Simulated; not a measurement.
Consider the formal exchange of groups at a C–C bond: `CCC(O)=S` + `CBN` → `CCCBN` + `OC=S`.

Gas-phase electronic energies from the program, PBE0-D4/def2-TZVP geometries. CCSD(T)/CBS adds triple-zeta CCSD(T) − MP2 to the extrapolated MP2 energy (def2 sets, frozen cores). This one scheme is used for every species. Functionals use def2-TZVPP. B3LYP here is the variant with VWN-RPA as its local correlation; programs differ in this. One conformer a species, not always the lowest.

`CCC(O)=S`:

Z-matrix (Å, degrees):
```
C
C 1 1.527
H 1 1.091 2 110.1
H 1 1.091 2 110.6 3 -119.6
H 1 1.094 2 112.8 3 119.6
C 2 1.502 1 112.8 3 178.2
H 2 1.088 1 110.4 3 57.3
H 2 1.098 1 109.9 3 -61.0
S 6 1.619 2 124.6 1 -116.9
O 6 1.337 2 114.9 1 62.5
H 10 0.966 6 110.1 2 -0.1
```

`CBN`:

```xyz
9

C     0.804    0.119    0.850
B    -0.536    0.234    0.044
N    -0.693   -0.348   -1.211
H     0.624   -0.352    1.823
H     1.200    1.115    1.077
H     1.589   -0.448    0.341
H    -1.478    0.834    0.488
H    -1.543   -0.286   -1.743
H     0.034   -0.871   -1.670
```

`CCCBN`:

Z-matrix (Å, degrees):
```
C
C 1 1.520
H 1 1.092 2 111.5
H 1 1.094 2 110.8 3 119.7
H 1 1.093 2 111.4 3 -120.5
C 2 1.533 1 113.4 3 -59.4
H 2 1.095 1 108.9 3 178.5
H 2 1.096 1 109.4 3 63.4
B 6 1.574 2 115.3 1 69.2
H 6 1.097 2 109.7 1 -165.6
H 6 1.101 2 108.1 1 -51.1
N 9 1.392 6 121.3 2 138.6
H 9 1.202 6 122.1 2 -41.9
H 12 1.007 9 123.1 6 -0.7
H 12 1.005 9 123.2 6 178.6
```

`OC=S`:

Z-matrix (Å, degrees):
```
C
O 1 1.332
S 1 1.605 2 123.8
H 1 1.094 2 113.9 3 180.0
H 2 0.965 1 110.0 3 -180.0
```

```tsv
level	ΔE (eV)
B3LYP-D4	0.39
B2PLYP	0.38
SCS-MP2/def2-QZVPP	0.38
CCSD/CBS(def2)	0.38
```

(1) What does CCSD(T)/CBS give? (Estimate.)

Largest T1 diagnostic among the species: 0.018.

Results:

(1) The calculation gave: +0.38 eV. The listed levels differ from it by 0.01, 0.00, 0.00, 0.00 eV.

CCSD(T)/CBS has its own doubt, a few kJ/mol and more with outer-core shells, so smaller differences from it don't rank the levels.

Wall-clock times of runs on species here (5 to 15 atoms): PBE0-D4/def2-TZVPP single point (4 runs), 1.3 to 8.5 s each on 2 to 4 threads; B3LYP-D4/def2-TZVPP single point (4 runs), 1.9 to 15 s each on 2 to 4 threads; PBE0-D4/def2-TZVP relaxation (4 runs), 11 s to 2.6 min each on 2 to 4 threads; CCSD(T)/def2-QZVPP single point, 38 s on 2 threads; PBE0-D4/def2-TZVP vibrational analysis (2 runs), 22 to 65 s each on 2 threads; CCSD(T)/def2-TZVPP single point (4 runs), 5 s to 10 min each on 2 to 4 threads. They ran on various AMD EPYC, Arm Neoverse and Intel Xeon processors (where recorded). Some hosts were shared with other jobs. The program was a development build.
